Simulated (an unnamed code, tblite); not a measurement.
Cost and result up the ladder for GaMe2I (C₂H₆GaI) (10 atoms). Total charge 0; singlet. Geometry: r2SCAN-D4/def2-SVP.

```csv
atom,x (Å),y (Å),z (Å)
Ga1,-0.173,0.006,0.503
C2,1.541,0.897,0.186
H3,1.389,1.769,-0.471
H4,2.234,0.213,-0.331
H5,2.001,1.235,1.125
C6,-1.339,-0.901,-0.780
H7,-0.836,-1.808,-1.156
H8,-1.534,-0.249,-1.648
H9,-2.295,-1.191,-0.323
I10,-0.989,0.027,2.894
```

The unnamed code on 4 threads of Arm Neoverse V1 on a shared host; xTB runs through tblite. Times are rough, summed over both states, and most runs start from the orbitals of an earlier one. PBE0-D4/def2-TZVP serves as the yardstick here, not as an exact answer. The other state is a doublet.

In the def2 sets I takes a core potential; there is no spin–orbit coupling. The xTB rows come from tblite.

Raw xTB energies of ions are shifted by several eV.

```tsv
level	functions	wall time	vertical IE (eV)	difference from PBE0-D4/def2-TZVP (eV)
GFN2-xTB	32	-	13.83	4.74
GFN1-xTB	38	-	13.57	4.48
PBE-D4/def2-TZVP	196	6.4 s	8.81	-0.28
PBE0-D4/def2-TZVP	196	11 s	9.09	0.00
r2SCAN-D4/def2-TZVP (with forces)	196	16 s	8.95	-0.14
```
